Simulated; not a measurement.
Someone meant to run B3LYP/STO-3G run with an electronic-structure code on C₄H₆O₄Zn, triplet, at the geometry of the source list (a higher spin typed on purpose: for a closed-shell molecule this is an excited state).

The input:
Input:
```yaml
crystal:
  atoms:
    - {symbol: Zn, position_ang: [-0.01240000, -0.00290000, -0.00260000]}
    - {symbol: C, position_ang: [0.10480000, 2.30970000, -2.95830000]}
    - {symbol: C, position_ang: [0.05770000, 1.37670000, -1.78380000]}
    - {symbol: O, position_ang: [-0.47040000, 0.24540000, -1.89430000]}
    - {symbol: O, position_ang: [0.53630000, 1.73330000, -0.67910000]}
    - {symbol: H, position_ang: [0.97560000, 2.95270000, -2.87890000]}
    - {symbol: H, position_ang: [0.11610000, 1.73880000, -3.88120000]}
    - {symbol: H, position_ang: [-0.79110000, 2.92710000, -2.93570000]}
    - {symbol: C, position_ang: [-0.07950000, -2.30380000, 2.96360000]}
    - {symbol: C, position_ang: [-0.05920000, -1.37710000, 1.78350000]}
    - {symbol: O, position_ang: [-1.01050000, -0.58620000, 1.58270000]}
    - {symbol: O, position_ang: [0.90790000, -1.40100000, 0.98290000]}
    - {symbol: H, position_ang: [0.93720000, -2.51260000, 3.28130000]}
    - {symbol: H, position_ang: [-0.66350000, -1.86480000, 3.76610000]}
    - {symbol: H, position_ang: [-0.54900000, -3.23550000, 2.65380000]}
basis:
  gaussian:
    orbitals: STO-3G
hamiltonian:
  xc: b3lyp
magnetization: {spin_polarized: true, initial_magnetization: 2}
```

It wrote (shortened):

```
Error: YAML parse error: error: line 2 column 3: crystal: missing field `lattice` (a structure is typed as `lattice` and `atoms`, a molecule's as `atoms` in Å alone, or read from a run's directory, `checkpoint`)
 --> <input>:2:3
  |
1 | crystal:
2 |   atoms:
  |   ^ crystal: missing field `lattice` (a structure is typed as `lattice` and `atoms`, a molecule's as `atoms` in Å alone, or read from a run's directory, `checkpoint`)
3 |     - {symbol: Zn, position_ang: [-0.01240000, -0.00290000, -0.0026…
4 |     - {symbol: C, position_ang: [0.10480000, 2.30970000, -2.9583000…
  |
```

Problem. Diagnose this run.

Solution. periodic was left out. The program stops before any SCF cycle: `Error: YAML parse error: error: line 2 column 3: crystal: missing field 'lattice' (a structure is typed as 'lattice' and 'atoms', a molecule's as 'atoms' in Å alone, or read from a run's directory, 'checkpoint')`. Mend: periodic: [false, false, false].
```diff
 crystal:
+  periodic: [false, false, false]
   atoms:
```
The mended run converges to -2209.50191 Eh.
